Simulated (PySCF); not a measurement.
C7H10Cl (doublet state).
Numbering: `[Cl:1][C@@H:2]1[CH2:3][C@@:4]12[CH:5][CH2:6][CH2:7][CH2:8]2` (hydrogens: H9 on C2; H10, H11 on C3; H12 on C5; H13, H14 on C6; H15, H16 on C7; H17, H18 on C8)

Structure used (GFN2-xTB), in Å, numbered top down from 1:
```xyz
18
C7H10Cl angstrom
Cl    -1.7802    1.1476    2.3888
C     -1.7946    0.7027    0.6929
C     -1.8389   -0.7396    0.3267
C     -0.5572    0.0524    0.0871
C     -0.0953    0.3982   -1.2346
C      1.3830    0.3381   -1.3222
C      1.7778   -0.4941   -0.0953
C      0.6839   -0.1932    0.9334
H     -2.3479    1.4220    0.1051
H     -1.8235   -1.4626    1.1273
H     -2.4366   -1.0263   -0.5258
H     -0.7369    0.7061   -2.0373
H      1.8216    1.3443   -1.2557
H      1.7334   -0.0974   -2.2613
H      1.7567   -1.5538   -0.3543
H      2.7716   -0.2495    0.2751
H      0.5507   -1.0038    1.6477
H      0.9237    0.7151    1.4908
```

The hyperfine couplings belong to this conformer and change with its torsions.

Method used: UKS B3LYP, pcH-1 on C Cl H, non-relativistic, mean-field spin-orbit, GIAO (PySCF 2.14.0). The structure is a single GFN2-xTB conformer in the gas phase; no vibrational or solvent corrections. A GFN2-xTB geometry isn't a minimum of the functional, and hyperfine couplings can be far from their values at a DFT geometry. The SCF solution wasn't tested for stability.

Principal values of hyperfine tensors in MHz (contact, dipolar and spin–orbit terms together), for some of the nuclei:

| atom | isotope | A1 | A2 | A3 |
| --- | --- | --- | --- | --- |
| C5 | 13C | 5.92 | 6.26 | 232.00 |
| C2 | 13C | 70.56 | 70.77 | 93.91 |
| H14 | 1H | 60.16 | 60.58 | 72.70 |
| C3 | 13C | 52.16 | 52.48 | 79.16 |
| H12 | 1H | -94.27 | -58.48 | -22.76 |
| C4 | 13C | -43.28 | -40.08 | -35.13 |
| C6 | 13C | -33.82 | -31.27 | -30.27 |
| Cl1 | 35Cl | 2.38 | 3.45 | 15.31 |

Question: Split each tensor into its isotropic and traceless parts, and turn a_iso into mT with g = 2.0027.

Answer: a_iso is a third of the trace, T = A − a_iso, and a(mT) = a(MHz)/(g × 13.996). The tensors hold a spin–orbit part: the run splits a_iso into a_FC + a_SO, and T includes its anisotropic share.

```
atom  a_iso (MHz)    a_FC   a_SO  a_iso (mT)      T1      T2      T3
  C5        81.39   81.48  -0.09       2.904  -75.47  -75.14  150.61
  C2        78.41   78.37   0.04       2.797   -7.86   -7.64   15.50
 H14        64.48   64.48   0.00       2.300   -4.32   -3.90    8.22
  C3        61.27   61.26   0.01       2.186   -9.11   -8.79   17.89
 H12       -58.51  -58.52   0.01      -2.087  -35.77    0.02   35.74
  C4       -39.50  -39.51   0.01      -1.409   -3.78   -0.58    4.36
  C6       -31.79  -31.80   0.01      -1.134   -2.04    0.52    1.52
 Cl1         7.05    7.01   0.04       0.251   -4.67   -3.60    8.26
```

Question: What spin density at the nucleus of H12 lies behind its contact coupling (g_N = 5.58569)?

Answer: a_FC = (2μ0/3) gₑ μB g_N μN ρ(0)/(2S·h) = 800.24 MHz × g_N × ρ(0)/(2S), with ρ in bohr⁻³. With a_FC = -58.52 MHz and 2S = 1, ρ(0) = -0.01309 bohr⁻³. In magnitude that is 4.1 % of the 1/π = 0.318 of a free hydrogen atom.

Question: H13 (1H, g_N = 5.58569) isn't in the table. Its spin density at the nucleus is 0.03093 bohr⁻³. What is its contact coupling?

Answer: By the same relation, a_FC = 138.3 MHz. Its full tensor has the principal values 133.17, 135.16, 146.43 MHz.

Question: Which nucleus of the table has the largest anisotropic coupling, and what is its form?

Answer: C5: -75.5, -75.1, 150.6 MHz, axial, in the ratio −1:−1:+2, the form that spin in one p orbital centred on that nucleus gives.

Question: What first-order splitting does C2 cause when the field lies along A1, A2 or A3 of its tensor (g taken as isotropic, no quadrupole term)?

Answer: 2 lines (I = 1/2), spaced by |A_i|/(g × 13.996): 2.52, 2.52, 3.35 mT along the axes of A1, A2 and A3.

On one thread, Arm Neoverse V1 (aarch64), no GPU, on a shared host, this took 2.2 min of wall time (grids of density and orbitals included) and 1.1 GiB of memory at its peak.
